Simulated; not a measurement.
Pu55+, configuration [Kr] 4d1 5s2 (not the ground configuration).

Method: scalar-relativistic Kohn-Sham, PBE, spin-polarised, spherical densities, finite nucleus; open shells are filled with parallel spins first (spin-orbit coupling, left out, can overturn this in heavy ions); Fermi nuclear charge, rms radius 5.8948 fm; computed with a radial shooting solver on a logarithmic mesh with Libxc functionals.

Energy parts (eV):
| part | energy |
|---|---|
| total | -739203.53 |
| kinetic | 888069.45 |
| electron-nucleus | -1754192.69 |
| Hartree | 136811.89 |
| exchange-correlation | -9892.18 |

Orbitals (lengths in bohr, moments of r in powers of bohr; r(90%) holds 90 % of the orbital's charge):
| orbital | occ. | eigenvalue (eV) | r(90%) |
|---|---|---|---|
| 1s up | 1 | -125253.7 | 0.0245 |
| 1s down | 1 | -125253.7 | 0.0245 |
| 2s up | 1 | -26112.40 | 0.0867 |
| 2s down | 1 | -26110.76 | 0.0867 |
| 2p up | 3 | -22085.09 | 0.0850 |
| 2p down | 3 | -22083.66 | 0.0850 |
| 3s up | 1 | -8819.706 | 0.207 |
| 3s down | 1 | -8818.861 | 0.207 |
| 3p up | 3 | -7696.906 | 0.217 |
| 3p down | 3 | -7695.951 | 0.217 |
| 3d up | 5 | -6783.877 | 0.203 |
| 3d down | 5 | -6782.451 | 0.203 |
| 4s up | 1 | -4117.963 | 0.401 |
| 4s down | 1 | -4113.467 | 0.402 |
| 4p up | 3 | -3704.900 | 0.425 |
| 4p down | 3 | -3700.503 | 0.425 |
| 4d up | 1 | -3341.880 | 0.429 |
| 4d down | 0 | -3337.492 | 0.429 |
| 4f up | 0 | -3030.086 | 0.397 |
| 4f down | 0 | -3026.492 | 0.397 |
| 5s up | 1 | -2361.702 | 0.671 |
| 5s down | 1 | -2360.126 | 0.672 |
| 5p up | 0 | -2173.243 | 0.708 |
| 5p down | 0 | -2171.824 | 0.709 |
| 6s up | 0 | -1534.049 | 1.01 |
| 6s down | 0 | -1533.360 | 1.01 |

The highest occupied level is 5s down at -2360.1 eV. The configuration is held as typed, so some empty levels lie below it. Summed over all electrons, <r^2> = 1.830 bohr^2, which gives a Langevin (diamagnetic) susceptibility term of -1.45 x 10^-6 cm^3/mol. The spin density at the nucleus is -21.06 e/bohr^3 (1s -3.93, 2s -40.67, 3s -2.19, 4s 2.60, 5s 23.14). Spin moment in Bohr magnetons: 1. The electron density at the nucleus is 8.064e+06 e/bohr^3 (large components only).

Timing: the calculation behind this took 0.16 s (wall time) on one thread (processor not recorded).
